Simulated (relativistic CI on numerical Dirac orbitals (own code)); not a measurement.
Computed by Dirac-Coulomb-Breit CI, KLI orbitals optimised for each configuration, a model potential for QED, unscaled Slater integrals (own radial code, finite nucleus).

Configurations in the expansion (outside the closed core [Ar] 3d10): 4s²4p⁶4d³, 4s²4p⁶4d²4f, 4s²4p⁵4d⁴, 4s²4p⁵4d³4f, 4s4p⁶4d⁴, 4s4p⁶4d³4f, 4s²4p⁶4d4f5s, 4s²4p⁶4d²5s, 4s²4p⁶4d²5p, 4s²4p⁵4d³5s, 4s²4p⁶4d²5f, 4s²4p⁶4d5s5p, 4s4p⁶4d²4f5s, 4p⁶4d⁴4f, 4s²4p⁶4d²6s, 4s²4p⁶4d²6p, 4s²4p⁶4d²6f, 4s²4p⁶4d²7p, 4s²4p⁶4d4f², 4s²4p⁶4f³, 4s²4p⁵4d4f³, 4s4p⁶4d4f³, 4s²4p⁶4f²5s, 4p⁶4d⁵, 4p⁵4d⁶, 4p⁵4d⁵4f, 4s²4p⁶4d5s², 4s²4p⁶4f5s², 4s²4p⁵4d4f5s², 4s4p⁶4d4f5s². Double excitations out of closed p, d and f shells are left out; levels of such configurations are missing from the list, as are those of other unlisted configurations, and high levels can miss mixing partners. These lack a partner that the ground configuration has and come out too high: 4s²4p⁶4d²5p, 4s²4p⁵4d³5s, 4s²4p⁶4d²5f, 4s²4p⁶4d²6s, 4s²4p⁶4d²6p.

At this charge energies of transitions that change n are usually good to better than 1 %, and those within a shell (Δn = 0) to a few per cent.

Outline of the computed level scheme of Mt LXXI. Lowest level of each configuration: 4s²4p⁶4d³ ²D3/2 at 0.000 eV; 4s²4p⁵4d⁴ ²P°3/2 at 304.994 eV; 4s²4p⁶4d²4f ⁴H°7/2 at 479.759 eV.

Some strong electric-dipole decays among the lowest 45 levels: 4s²4p⁶4d²4f ²D°3/2 → 4s²4p⁶4d³ ²D3/2 (8.7e+12 s⁻¹); 4s²4p⁶4d²4f ²P°1/2 → 4s²4p⁶4d³ ²D3/2 (4.5e+12 s⁻¹); 4s²4p⁶4d²4f ⁴F°5/2 → 4s²4p⁶4d³ ²D3/2 (2.2e+12 s⁻¹); 4s²4p⁵4d⁴ ⁴D°1/2 → 4s²4p⁶4d³ ²D3/2 (1.2e+12 s⁻¹); 4s²4p⁵4d⁴ ²D°3/2 → 4s²4p⁶4d³ ²D3/2 (8.2e+11 s⁻¹); 4s²4p⁶4d²4f ²P°3/2 → 4s²4p⁶4d³ ²D3/2 (6.8e+11 s⁻¹); 4s²4p⁵4d⁴ ²F°5/2 → 4s²4p⁶4d³ ²D3/2 (5.6e+11 s⁻¹); 4s²4p⁶4d²4f ²F°7/2 → 4s²4p⁶4d³ ⁴F5/2 (2.8e+11 s⁻¹).

LS names give the leading component of a level, which can be under half, so a name can repeat, a term be missing and a line seem to break the LS rules.

Time and hardware: the calculation behind this took 12 s (wall time) on one thread of Intel Xeon Platinum 8488C (Sapphire Rapids). The host was shared, so the time is rough.
